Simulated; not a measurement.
`CB(C)[SiH2]N` + H₂ → `CBC` + `N[SiH3]`  (hydrogenolysis of a B–Si bond)

Program: an electronic-structure code. Geometries: PBE0-D4/def2-TZVP. ΔE: electronic, gas phase. CCSD(T)/CBS adds triple-zeta CCSD(T) − MP2 to the extrapolated MP2 energy (def2 sets, frozen cores). This one scheme is used for every species. DFT in def2-TZVPP. B3LYP here is the variant with VWN-RPA as its local correlation; programs differ in this. HSE06 is defined as in plane-wave codes. One conformer a species, not always the lowest.

```csv
level,ΔE (kJ/mol),difference from CCSD(T)/CBS
LDA (SPW92),-34.7,11.2
PBE-D4,-32.7,13.2
revPBE-D4,-28.8,17.1
BLYP-D4,-39.6,6.3
B97M-V,-46.4,-0.5
PBE0-D4,-40.2,5.7
B3LYP-D4,-46.1,-0.2
r2SCANh-D4,-43.3,2.6
r2SCAN0-D4,-46.2,-0.3
CAM-B3LYP-D4,-52.7,-6.8
ωB97X-V,-48.3,-2.4
ωB97M-V,-49.7,-3.8
PBE-QIDH,-49.7,-3.8
PBE,-41.2,4.7
revPBE,-44.7,1.2
BLYP,-56.0,-10.1
PBE0,-48.0,-2.1
B3LYP,-59.5,-13.6
r2SCANh,-46.2,-0.3
r2SCAN0,-49.4,-3.5
HSE06,-47.9,-2.0
BHLYP,-66.8,-20.9
CAM-B3LYP,-60.9,-15.0
LC-ωPBE,-51.6,-5.7
RPA@PBE/def2-TZVPP,-49.3,-3.4
HF/def2-SVP,-84.1,-38.2
MP2/def2-SVP,-54.4,-8.5
CCSD/def2-SVP,-59.0,-13.1
CCSD(T)/def2-SVP,-54.4,-8.5
HF/def2-TZVPP,-82.4,-36.5
MP2/def2-TZVPP,-48.0,-2.1
SCS-MP2/def2-TZVPP,-55.0,-9.1
CCSD/def2-TZVPP,-53.9,-8.0
CCSD(T)/def2-TZVPP,-47.8,-1.9
HF/def2-QZVPP,-82.9,-37.0
MP2/def2-QZVPP,-47.0,-1.1
SCS-MP2/def2-QZVPP,-54.1,-8.2
HF/CBS(def2),-83.0,-37.1
MP2/CBS(def2),-46.0,-0.1
CCSD/CBS(def2),-51.9,-6.0
CCSD(T)/CBS,-45.9,0
```

Largest T1 diagnostic among the species: 0.011.

Leaving LDA and LC-ωPBE aside and taking each functional with its dispersion term where it has one, the values, not all of them listed here, spread over 27.1 kJ/mol, from B2PLYP to revPBE-D4. LDA lies +6.5 kJ/mol from PBE without D4. From r2SCAN to r2SCAN0 (25 % exact exchange), in def2-TZVPP and without D4, ΔE moves by −5.5 kJ/mol.

CCSD(T)/CBS has its own doubt, a few kJ/mol and more with outer-core shells, so smaller differences from it don't rank the levels.

Wall times of runs on species here (2 to 15 atoms): BLYP-D4/def2-TZVPP single point (4 runs), 0.1 to 2.8 s each; PBE-D4/def2-TZVPP single point (4 runs), 0.1 to 2.8 s each; B3LYP-D4/def2-TZVPP single point (4 runs), 0.1 to 6.5 s each; wB97X-V/def2-TZVPP single point (4 runs), 0.15 to 8.5 s each; CCSD(T)/def2-TZVPP single point (4 runs), 0.1 s to 7.3 min each; PBE0-D4/def2-TZVP vibrational analysis (4 runs), 0.15 s to 3.1 min each. They ran on 2 to 4 threads of Arm Neoverse V2 (where recorded). Some hosts were shared with other jobs. The program was a development build.
